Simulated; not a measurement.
```yaml
crystal:
  periodic: [false, false, false]
  atoms:
    - {symbol: Co, position_ang: [0.000789, 0.013470, -0.135763]}
    - {symbol: C, position_ang: [-1.172473, 0.248294, 1.515712]}
    - {symbol: C, position_ang: [-0.111742, 1.194931, 1.590782]}
    - {symbol: C, position_ang: [1.095936, 0.452221, 1.534184]}
    - {symbol: C, position_ang: [0.780866, -0.955134, 1.522296]}
    - {symbol: C, position_ang: [-0.620996, -1.081466, 1.519957]}
    - {symbol: H, position_ang: [-2.236470, 0.487252, 1.525246]}
    - {symbol: H, position_ang: [-0.209002, 2.276960, 1.654387]}
    - {symbol: H, position_ang: [2.102114, 0.871535, 1.557446]}
    - {symbol: H, position_ang: [1.504546, -1.769125, 1.516946]}
    - {symbol: H, position_ang: [-1.189650, -2.010097, 1.512550]}
    - {symbol: P, position_ang: [1.551709, 0.073488, -1.537980]}
    - {symbol: H, position_ang: [2.732506, -0.708948, -1.343605]}
    - {symbol: H, position_ang: [2.265259, 1.278364, -1.848662]}
    - {symbol: H, position_ang: [1.339580, -0.299887, -2.899632]}
    - {symbol: P, position_ang: [-1.539381, -0.008213, -1.549420]}
    - {symbol: H, position_ang: [-1.296243, -0.339656, -2.917043]}
    - {symbol: H, position_ang: [-2.333073, 1.150409, -1.840325]}
    - {symbol: H, position_ang: [-2.664305, -0.874408, -1.377077]}
basis:
  gaussian: {orbitals: def2-TZVPD}
total_charge: -1
magnetization: {spin_polarized: true, initial_magnetization: 1}
hamiltonian: {xc: pbe0, dispersion: d4}
scf: {omitted_lower_state_checks: [starts]}
output: {orbitals: {seedname: orbitals}}
```

```sh
$ dft run in.yaml --threads 4 --pin off --events-out ev --progress --plain --max-ram 4787MiB
```

(1) Does this run fit into the memory that it is given?

Answers

(1) No. It has 418 basis functions, and the program plans for 6 GiB where 5 GiB are given.

Cost: the PBE0-D4/def2-TZVPD single point behind this (19 atoms in its input) lasted 11 s of wall time on 4 threads of Arm Neoverse V1. The host was shared, and the program was a development build.
